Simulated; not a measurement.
Problem. The mean radii <r> (bohr) of the occupied orbitals of an atom or ion are listed with their occupations. Method: Dirac Kohn-Sham, PBE, spin-unpolarised, spherical densities, point nucleus; computed with a radial shooting solver on a logarithmic mesh with Libxc functionals.

orbital      occ.      <r>
1s1/2           2  0.01138
2s1/2           2  0.04689
2p1/2           2  0.03730
2p3/2           4  0.04919
3s1/2           2   0.1230
3p1/2           2   0.1148
3p3/2           4   0.1360
3d3/2           4   0.1165
3d5/2           6   0.1225
4s1/2           2   0.2645
4p1/2           2   0.2612
4p3/2           4   0.3007
4d3/2           4   0.2932
4d5/2           6   0.3042
4f5/2           6   0.2846
4f7/2           8   0.2898
5s1/2           2   0.5233
5p1/2           2   0.5346
5p3/2           4   0.6038
5d3/2           4   0.6337
5d5/2           6   0.6525
5f5/2    0.428571   0.7109
5f7/2    0.571429   0.7193

Name the element and its charge. Open shells, if any, are shared by 2j + 1.

Solution. Z = 103, lawrencium, charge +24: Lr24+ in [Xe] 4f14 5d10 5f1. The 1s radius gives Z: for a bare nucleus <r> = (2 gamma + 1)/(2Z) with gamma = sqrt(1 - (Z/c)^2), 0.01126 bohr for Z = 103, and screening makes it slightly larger (0.01138 here). The occupations add up to 79, and the charge is Z minus that.

Timing: the calculation behind this took 0.19 s of wall time on one thread (processor not recorded).
